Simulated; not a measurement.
Isolated molecules relaxed with PBE0-D4/def2-TZVP; ΔE leaves out vibrations. CBS: MP2 limit from def2 TZ/QZ plus the TZ coupled-cluster correction, frozen cores. Functionals use def2-TZVPP. B3LYP here is the variant with VWN-RPA as its local correlation; programs differ in this. For Ti outer-core shells are correlated without core-valence functions, which leaves a few kJ/mol of doubt a bond. Scalar relativity is left out up to krypton. One conformer a species, not always the lowest.

Consider the substitution at a C–Zn bond: `[CH3][Zn][CH2]O` + `[OH][Ti]([SH])([Cl])[Cl]` → `C[S][Ti]([OH])([Cl])[Cl]` + `O[CH2][ZnH]`.

```tsv
level	ΔE (kcal/mol)
PBE-D4	8.1
B3LYP-D4	7.7
ωB97X-V	8.3
PBE	9.3
r2SCAN	9.1
B3LYP	9.6
HF/CBS(def2)	8.3
MP2/CBS(def2)	9.4
```

Question: What does CCSD(T)/CBS give? (Estimate.)

Answer: The calculation gave: +8.9 kcal/mol. The listed levels differ from it by -0.8, -1.2, -0.6, 0.4, 0.2, 0.7, -0.6, 0.5 kcal/mol.

Largest T1 diagnostic among the species: 0.026, so the coupled-cluster value is less sure than usual.

In def2-TZVPP, CCSD(T) changes the Hartree–Fock value by +0.9 kcal/mol (the triples alone add −0.5 kcal/mol) and MP2 by +1.4 kcal/mol. The D4 term adds −1.9 kcal/mol with B3LYP and −1.1 kcal/mol with PBE0; it sums over pairs of atoms, weighted by their polarisabilities, and B3LYP, whose exchange is more repulsive, gets the larger term.

Wall-clock times of runs on species here (7 to 10 atoms): PBE-D4/def2-TZVPP single point (4 runs), 2.4 to 4.4 s each on 2 to 4 threads, plus one NVIDIA H100 GPU for one of the runs; CCSD(T)/def2-TZVPP single point (2 runs), 9.1 s to 4.1 min each on 2 to 4 threads, plus one NVIDIA H100 GPU for one of the runs. They ran on various AMD EPYC and Arm Neoverse processors. The hosts and some GPUs were shared with other jobs. The program was a development build.
